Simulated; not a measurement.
Results of a calculation; reference values are marked as such.
The curium ion Cm2+, configuration [Xe] 4f14 5d9 5f9 6s2 6p6 (not the ground configuration).

Code: a radial shooting solver on a logarithmic mesh with Libxc functionals. Model: non-relativistic Kohn-Sham, PBE, spin-polarised, spherical densities, point nucleus; open shells are filled with parallel spins first (spin-orbit coupling, left out, can overturn this in heavy ions); relativity is left out, which matters for an element this heavy.

Energy parts (hartree):
part                       energy
total                 -28392.8181
kinetic                28387.3594
electron-nucleus      -67318.5395
Hartree                11005.0526
exchange-correlation    -466.6906

Orbitals (lengths in bohr, moments of r in powers of bohr):
orbital  occ.  eigenvalue (hartree)      <r^2>      <r>       <r^4>
1s up       1             -4033.611  0.0003312  0.01575   2.760e-07
1s down     1             -4033.611  0.0003312  0.01575   2.760e-07
2s up       1             -706.0594   0.005069  0.06580  0.00004289
2s down     1             -706.0472   0.005069  0.06580  0.00004289
2p up       3             -684.1465   0.003717  0.05545  0.00002651
2p down     3             -684.1375   0.003717  0.05545  0.00002651
3s up       1             -180.7213    0.03035   0.1633    0.001361
3s down     1             -180.6852    0.03034   0.1633    0.001361
3p up       3             -169.8998    0.02762   0.1547    0.001175
3p down     3             -169.8665    0.02762   0.1547    0.001175
3d up       5             -149.6849    0.02081   0.1338   0.0007431
3d down     5             -149.6570    0.02080   0.1337   0.0007429
4s up       1             -46.89653     0.1343   0.3457     0.02550
4s down     1             -46.87867     0.1343   0.3457     0.02547
4p up       3             -41.82478     0.1342   0.3444     0.02598
4p down     3             -41.80540     0.1341   0.3443     0.02594
4d up       5             -32.34888     0.1317   0.3389     0.02638
4d down     5             -32.32513     0.1316   0.3388     0.02632
4f up       7             -19.15548     0.1208   0.3225     0.02531
4f down     7             -19.12226     0.1206   0.3223     0.02520
5s up       1             -10.60821     0.5549   0.7052      0.4294
5s down     1             -10.46654     0.5531   0.7039      0.4270
5p up       3              -8.58970     0.6009   0.7323      0.5126
5p down     3              -8.44379     0.5991   0.7310      0.5103
5d up       5              -5.03136     0.7350   0.8052      0.8082
5d down     4              -4.87922     0.7346   0.8046      0.8113
5f up       7              -0.92915      1.519    1.123       4.613
5f down     2              -0.79438      1.638    1.158       5.692
6s up       1              -1.84285      2.808    1.586       11.38
6s down     1              -1.76551      2.899    1.611       12.18
6p up       3              -1.28512      3.576    1.784       19.11
6p down     3              -1.22592      3.725    1.820       20.84

The highest occupied level is 5f down at -21.616 eV. The density falls to 0.001 e/bohr^3 at r = 3.65 bohr. The spin density at the nucleus is 0.005 e/bohr^3 (1s -0.058, 2s -0.571, 3s -1.091, 4s 0.289, 5s -3.481, 6s 4.917). Virial ratio -V/T = 2.00019. Spin moment in Bohr magnetons: 6. Summed over all electrons, <r^2> = 57.39 bohr^2, which gives a Langevin (diamagnetic) susceptibility term of -45.5 x 10^-6 cm^3/mol.

The run behind this needed 0.2 s on one thread (processor not recorded).
